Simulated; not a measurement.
System: SiNH3, charge 0, singlet. A triplet may lie lower; no result for it is given here. SiNH3 (SMILES [SiH]N).
wB97X-D3(BJ)/def2-SVP geometry:
```
N
H 1 1.0156
H 1 1.0159 2 111.76
Si 1 1.7172 2 126.52 3 180.00
H 4 1.5338 1 94.51 2 0.00
```
Charge 0, spin multiplicity 1.

Hartree-Fock and CCSD(T) correlation energies in hartree. Radicals and triplets start from unrestricted determinants; spin-orbit coupling is neglected. Correlated methods leave the cores frozen. No relativity. The restricted determinant of H3NSi (N[SiH], singlet) is unstable towards broken spin symmetry in at least one set run.

```
basis        X       E(HF)  E(corr, CCSD(T))
-----------  -  ----------  ----------------
cc-pV(T+d)Z  3  -345.14834          -0.36440
cc-pV(Q+d)Z  4  -345.15583          -0.38436
cc-pV(5+d)Z  5  -345.15757          withheld
```

Problem. Fit E(corr) = E∞ + A/X³ to X = 3 and 4, predict X = 5, and compare with the run.

Solution. A = (-0.36440 - (-0.38436))/(1/27 - 1/64) = 0.9322; E∞ = -0.38436 - A/64 = -0.39893; at X = 5, E∞ + A/125 = -0.39147. The run gave -0.39097, 0.50 mEh above the prediction. The same form on X = 4 and 5 gives E∞ = -0.39791, 1.02 mEh above the first estimate.
